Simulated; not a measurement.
A search over several starts for the lowest SCF solution of C₂H₃AgClN⁺, that is Ag(NCMe)Cl with one electron fewer at the given spin, in a small basis.

```yaml
crystal:
  periodic: [false, false, false]
  atoms:
    - {symbol: Ag, position_ang: [-0.007309, 0.012655, -2.861652]}
    - {symbol: N, position_ang: [-0.004678, 0.005357, -0.778040]}
    - {symbol: C, position_ang: [-0.000885, -0.000673, 0.374559]}
    - {symbol: C, position_ang: [0.004287, -0.007784, 1.821399]}
    - {symbol: H, position_ang: [0.266633, 0.990928, 2.199131]}
    - {symbol: H, position_ang: [0.741669, -0.735871, 2.188956]}
    - {symbol: H, position_ang: [-0.991311, -0.283913, 2.197517]}
    - {symbol: Cl, position_ang: [-0.008407, 0.019302, -5.141880]}
basis:
  gaussian: {orbitals: def2-SVP}
total_charge: 1
magnetization: {spin_polarized: true, initial_magnetization: 1}
hamiltonian: {xc: pbe0, dispersion: d4}
output: {orbitals: {seedname: orbitals}}
```

```sh
$ dft run in.yaml --threads 4 --pin off --events-out ev --progress --plain --max-ram 3916MiB
```

Output, abridged:

```
Functional definition: PBE0
1078 factors; integrals over basis functions are off by at most 1.1e-3 eV
mean field evaluation 1: about -20101.3809 eV, gradient 4.6e1 eV
mean field evaluation 2: about -20074.0362 eV, gradient 9.0e1 eV
mean field evaluation 4: about -20111.4153 eV, gradient 2.7e0 eV
mean field evaluation 8: about -20111.7370 eV, gradient 1.1e0 eV
mean field evaluation 16: about -20111.7452 eV, gradient 2.4e-3 eV
mean field evaluation 32: about -20111.7452 eV, gradient 5.3e-5 eV
mean field evaluation 64: about -20111.7375 eV, gradient 1.1e0 eV
mean field evaluation 96: about -20111.7452 eV, gradient 4.4e-3 eV
mean field -20111.74519001 eV, -739.0930035022 hartree, gradient 5.3e-7 eV, S^2 0.753212; 4 other end points of the search recorded, 0 dependent functions left out
reference -20111.74522900 eV, -739.0930049351 hartree; 29, 28 occupied and 77, 78 virtual orbitals, 1078 factors
Total energy: -20111.87065535 eV, -739.0976142685 hartree
```

Hardware: 4 threads of Arm Neoverse V1 on a shared host. Wall time 68 s.

In the def2 sets Ag takes a core potential; there is no spin–orbit coupling.
